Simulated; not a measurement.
**A relaxation, step by step**

C2H8Cl3Si2, doublet, PBE0-D4/def2-TZVP. Settings:

```yaml
hamiltonian: {xc: pbe0, dispersion: d4}
relax: {f_tol: 0.005, max_steps: 200}
```

Start, a step off a saddle point along its unstable mode:

H1  (0.779, -0.155, 0.746)
Si2  (-0.195, -1.053, -0.029)
C3  (0.201, -0.794, -1.847)
C4  (-1.909, -0.423, 0.405)
Si5  (1.633, 1.502, 1.320)
Cl6  (0.080, 2.639, 2.048)
Cl7  (2.270, 2.361, -0.438)
Cl8  (3.178, 1.500, 2.679)
H9  (-0.101, -2.517, 0.300)
H10  (-0.533, -1.279, -2.502)
H11  (0.206, 0.274, -2.079)
H12  (1.185, -1.197, -2.094)
H13  (-1.964, 0.656, 0.238)
H14  (-2.690, -0.898, -0.202)
H15  (-2.141, -0.613, 1.455)
(Å)

```tsv
step	energy less the last (meV)	largest force component (eV/Å)
1	222.2	0.918
4	61.1	0.427
7	27.4	0.068
10	15.4	0.035
13	14.7	0.006
16	14.5	0.006
19	14.4	0.064
22	13.4	0.066
25	11.9	0.083
28	9.0	0.184
31	5.9	0.020
34	4.4	0.026
37	1.4	0.089
40	0.1	0.024
43 (rejected trial)	0.0	0.016
44	0.0	0.002
```

Step 28, positions (Å) and forces (eV/Å):

| atom | x | y | z | Fx | Fy | Fz |
| --- | --- | --- | --- | --- | --- | --- |
| H1 | 0.844 | -0.554 | 0.731 | -0.028 | -0.011 | -0.018 |
| Si2 | -0.265 | -1.116 | -0.125 | 0.007 | -0.022 | 0.010 |
| C3 | 0.207 | -0.927 | -1.923 | 0.040 | 0.014 | -0.051 |
| C4 | -1.861 | -0.235 | 0.285 | -0.012 | 0.021 | 0.013 |
| Si5 | 1.880 | 1.523 | 1.612 | -0.084 | 0.128 | 0.012 |
| Cl6 | 0.168 | 1.852 | 2.710 | 0.184 | -0.021 | -0.099 |
| Cl7 | 1.624 | 2.344 | -0.259 | 0.006 | -0.053 | 0.135 |
| Cl8 | 3.447 | 2.498 | 2.525 | -0.117 | -0.057 | -0.049 |
| H9 | -0.367 | -2.562 | 0.232 | 0.002 | 0.051 | -0.011 |
| H10 | -0.563 | -1.361 | -2.569 | 0.028 | 0.017 | 0.022 |
| H11 | 0.318 | 0.129 | -2.188 | -0.012 | -0.067 | 0.026 |
| H12 | 1.153 | -1.431 | -2.139 | -0.056 | 0.026 | 0.018 |
| H13 | -1.788 | 0.833 | 0.065 | 0.010 | -0.038 | 0.006 |
| H14 | -2.689 | -0.647 | -0.300 | 0.025 | 0.007 | 0.006 |
| H15 | -2.108 | -0.345 | 1.343 | 0.007 | 0.007 | -0.020 |

Last step (44):

```
atom    x (Å)    y (Å)    z (Å)
  H1   0.8716  -0.6041   0.7173
 Si2  -0.2600  -1.1202  -0.1323
  C3   0.2409  -0.9940  -1.9275
  C4  -1.8048  -0.1427   0.2471
 Si5   1.8337   1.5217   1.5979
 Cl6   0.2967   1.5724   2.9497
 Cl7   1.2158   2.4341  -0.1344
 Cl8   3.4015   2.6029   2.3603
  H9  -0.4463  -2.5482   0.2518
 H10  -0.5470  -1.3838  -2.5770
 H11   0.4257   0.0466  -2.2038
 H12   1.1516  -1.5646  -2.1225
 H13  -1.6633   0.9146   0.0123
 H14  -2.6472  -0.5133  -0.3428
 H15  -2.0690  -0.2216   1.3037
```

Hardware: 4 CPU threads of an AMD EPYC 7R13 and a share of one NVIDIA H100, shared host. Wall time 82 s; peak host memory 1.1 GiB.
